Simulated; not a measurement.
The numbers below are computed, except where a source is named.
Si2+, 12 electrons, occupied as [He] 2s1 2p6 3s2 4f1 (not the ground configuration). Level of theory: non-relativistic Kohn-Sham, PBEsol, spin-polarised, spherical densities, point nucleus; open shells are filled with parallel spins first (a radial shooting solver on a logarithmic mesh with Libxc functionals).

Normalised radial functions P(r) = r R(r), r in bohr:

r	2s down	2p down	4f up
0.004108	0.1069	0.0015	0.0000
0.004707	0.1215	0.0019	0.0000
0.005393	0.1378	0.0025	0.0000
0.006178	0.1561	0.0033	0.0000
0.007078	0.1766	0.0043	0.0000
0.008045	0.1979	0.0055	0.0000
0.009217	0.2230	0.0072	0.0000
0.01056	0.2506	0.0093	0.0000
0.0121	0.2808	0.0121	0.0000
0.01386	0.3135	0.0157	0.0000
0.01588	0.3487	0.0203	0.0000
0.01819	0.3861	0.0262	0.0000
0.02084	0.4253	0.0338	0.0000
0.02388	0.4656	0.0434	0.0000
0.02736	0.5060	0.0556	0.0000
0.03109	0.5430	0.0701	0.0000
0.03562	0.5795	0.0892	0.0000
0.04081	0.6112	0.1131	0.0000
0.04676	0.6353	0.1426	0.0000
0.05357	0.6488	0.1789	0.0000
0.06138	0.6480	0.2230	0.0000
0.07032	0.6289	0.2761	0.0000
0.08056	0.5876	0.3391	0.0000
0.0923	0.5199	0.4128	0.0000
0.1057	0.4226	0.4975	0.0000
0.1211	0.2935	0.5930	0.0000
0.1377	0.1425	0.6915	0.0000
0.1578	-0.0471	0.8034	0.0001
0.1807	-0.2617	0.9190	0.0001
0.2071	-0.4925	1.0334	0.0002
0.2372	-0.7272	1.1401	0.0003
0.2718	-0.9502	1.2315	0.0005
0.3114	-1.1441	1.2994	0.0008
0.3567	-1.2915	1.3358	0.0013
0.4087	-1.3780	1.3343	0.0020
0.4683	-1.3943	1.2912	0.0031
0.5322	-1.3439	1.2128	0.0045
0.6097	-1.2266	1.0931	0.0069
0.6986	-1.0582	0.9440	0.0104
0.8003	-0.8595	0.7774	0.0154
0.9169	-0.6537	0.6071	0.0226
1.051	-0.4628	0.4469	0.0328
1.204	-0.3029	0.3082	0.0471
1.379	-0.1818	0.1975	0.0665
1.58	-0.0988	0.1163	0.0921
1.81	-0.0479	0.0621	0.1244
2.074	-0.0204	0.0296	0.1637
2.357	-0.0080	0.0131	0.2066
2.7	-0.0025	0.0048	0.2574
3.093	-0.0006	0.0015	0.3118
3.544	-0.0001	0.0004	0.3690
4.06	0.0000	0.0001	0.4245
4.652	0.0000	0.0000	0.4617
5.33	0.0000	0.0000	0.4699
6.106	0.0000	0.0000	0.4397
6.996	0.0000	0.0000	0.3707
8.015	0.0000	0.0000	0.2798
9.109	0.0000	0.0000	0.1943
10.44	0.0000	0.0000	0.1175
11.96	0.0000	0.0000	0.0616
13.7	0.0000	0.0000	0.0273
15.69	0.0000	0.0000	0.0100
17.98	0.0000	0.0000	0.0030

2s down (empty): eigenvalue -185.81 eV, 1 radial node at r = 0.153 bohr, <r> = 0.557 bohr, 90 % of the charge inside 0.873 bohr. 2p down: eigenvalue -143.87 eV, 0 radial nodes, <r> = 0.517 bohr, 90 % of the charge inside 0.862 bohr. 4f up: eigenvalue -6.459 eV, 0 radial nodes, <r> = 5.64 bohr, 90 % of the charge inside 8.14 bohr.

Cost: the calculation behind this needed 0.17 s (wall time) on one thread of Arm Neoverse N1. The host was shared with other jobs, which can slow a run.
